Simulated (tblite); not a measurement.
Compound: C2H7PSi.
SMILES with atom numbers: `[SiH3:1][C@@H:2]1[CH2:3][PH:4]1` (hydrogens: H5, H6, H7 on Si1; H8 on C2; H9, H10 on C3; H11 on P4)

Computed with GFN2-xTB (tblite), gas phase: L-BFGS steps from a force-field or distance-geometry start until the largest atomic force falls under 0.01 eV/Å.

Geometry at step 3:
```
atom  x, y, z in Å
Si1     1.4883   -0.1579    0.2235
C2     -0.3376   -0.0897    0.6651
C3     -1.2380   -0.4545   -0.4815
P4     -1.5205    1.2817    0.1401
H5      2.2407    0.6799    1.1442
H6      1.9023   -1.5607    0.2307
H7      1.6097    0.3301   -1.1444
H8     -0.6048   -0.4645    1.6491
H9     -0.7627   -0.6452   -1.4246
H10    -2.0614   -1.1275   -0.2990
H11    -0.7105    2.2109   -0.7292
```

Question: Give the atomic forces at this geometry.

Answer: 
```tsv
atom	Fx (eV/Å)	Fy (eV/Å)	Fz (eV/Å)
Si1	0.062	0.150	0.034
C2	-0.207	0.468	-0.261
C3	-0.170	0.457	0.297
P4	0.620	0.075	-0.276
H5	0.122	0.017	0.097
H6	0.031	-0.044	0.096
H7	0.075	0.110	-0.144
H8	-0.093	-0.071	-0.078
H9	0.061	0.159	-0.323
H10	-0.190	-0.068	0.080
H11	-0.311	-1.252	0.478
```

The largest, 1.38 eV/Å, acts on H11; the rms over all components is 0.317 eV/Å. The forces sum to zero within rounding, as they must for an isolated molecule in no field.

Question: Give the force on H11 in Eh/bohr and in nN.

Answer: 1.376 eV/Å ÷ 51.422 = 0.02675 Eh/bohr, and 1.376 eV/Å × 1.602 = 2.20 nN.

Question: How far is this geometry from the end of the optimisation?

Answer: 0.270 eV above it, and 0.170 Å rms away after alignment. The bonds farthest from their final lengths, with half the difference of the two atoms' forces along the bond (positive lengthens):

```
  bond  now (Å)  final (Å)  force along bond (eV/Å)
P4–H11    1.508      1.403                    -0.88
 C2–P4    1.886      1.853                    -0.40
 C3–P4    1.866      1.840                    -0.33
 C3–H9    1.073      1.082                    +0.35
Si1–C2    1.880      1.888                    +0.10
Si1–H7    1.457      1.465                    +0.08
```

The angle farthest from its final value is C3–P4–H11, 107.5° against 95.1°.

Of the 3 listed bonds off by 0.010 Å or more, this force points towards the final length in 3.

Run on one thread, Arm Neoverse V1, shared host.
